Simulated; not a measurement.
Born–Oppenheimer molecular dynamics of CH2SeSi (5 atoms, charge 0, multiplicity 1). It starts at the highest image of a converged band, a first-order saddle point between two minima.

All numbers below come from UKS PBE-D4/def2-SVP.

```yaml
ensemble: NVE (velocity Verlet)
time_step: 0.5 fs
steps_asked: 190
starting_velocities_drawn_for: 300 K
seed: 3916
```

First frame:

```xyz
5
Properties=species:S:1:pos:R:3
C -0.231 -0.898 1.026
Si -0.011 0.521 -0.081
Se 1.677 -0.923 -0.008
H -1.137 -0.610 -0.376
H -0.299 1.910 -0.561
```

Task: What does the run give?

Result: All steps were run.

```
steps done                                               : 190
time covered                                             : 95 fs
mean temperature over the second half                    : 2409 K
spread of the potential energy over the second half      : 66.1 meV per atom
mean potential energy of the second half above the start : -163.7 meV per atom
```

The conserved energy stayed within 1.1 meV per atom of its start (net change -0.49 meV per atom), so the integration is sound. The kinetic energy rose, since the run started high on the potential surface and went downhill. A run of 0.095 ps of so small a system gives no equilibrium averages.

Task: What happens to the structure?

Result: Between its relaxed ends the band would form Si2–H4 and break C1–H4. These pairs go: Si2–H4 1.62 → 2.22 Å, C1–H4 1.69 → 1.09 Å. In the last frame they stand as before the step (other bonds may differ from the relaxed reactants and products). These pairs come and go: their bonding changes 12 times, last at 88 of 95 fs, so the outcome isn't settled. Also parted: C1–Se3 2.17 → 3.04 Å. It ends as one piece, CH2SeSi. Pairs count as bonded within 1.25 times the sum of covalent radii (0.12 Å more for H–H). Another seed would give other details.

Task: How do temperature and energy run in time?

Result: 
| time (fs) | T (K) | potential energy less start (eV) | conserved less start (meV/atom) |
| --- | --- | --- | --- |
| 0 | 300 | 0.000 | 0.00 |
| 3 | 232 | 0.026 | 0.05 |
| 6 | 260 | 0.016 | 0.06 |
| 9 | 535 | -0.091 | 0.10 |
| 12 | 1424 | -0.436 | 0.08 |
| 15 | 2676 | -0.921 | 0.10 |
| 18 | 3950 | -1.419 | -0.84 |
| 21 | 2822 | -0.978 | 0.05 |
| 24 | 3091 | -1.082 | 0.02 |
| 27 | 4227 | -1.527 | -0.72 |
| 30 | 4287 | -1.551 | -0.96 |
| 33 | 2810 | -0.973 | 0.14 |
| 36 | 3093 | -1.083 | -0.03 |
| 39 | 4051 | -1.458 | -0.60 |
| 42 | 3344 | -1.183 | -0.51 |
| 45 | 1888 | -0.616 | 0.06 |
| 48 | 901 | -0.233 | 0.11 |
| 51 | 1015 | -0.277 | 0.01 |
| 54 | 1280 | -0.382 | -0.48 |
| 57 | 1679 | -0.536 | -0.17 |
| 60 | 2517 | -0.861 | -0.33 |
| 63 | 1903 | -0.621 | 0.13 |
| 66 | 2985 | -1.042 | -0.23 |
| 69 | 3212 | -1.127 | 0.47 |
| 72 | 3393 | -1.204 | -0.79 |
| 75 | 2044 | -0.675 | 0.29 |
| 78 | 3433 | -1.218 | -0.59 |
| 81 | 3247 | -1.139 | 0.77 |
| 84 | 3273 | -1.155 | -0.49 |
| 87 | 1952 | -0.640 | 0.17 |
| 90 | 2643 | -0.910 | -0.29 |
| 93 | 2446 | -0.831 | 0.29 |

Time of the run: 15 min on 2 threads of AMD EPYC (Zen 3), with other jobs on the host, peak memory 0.17 GiB.
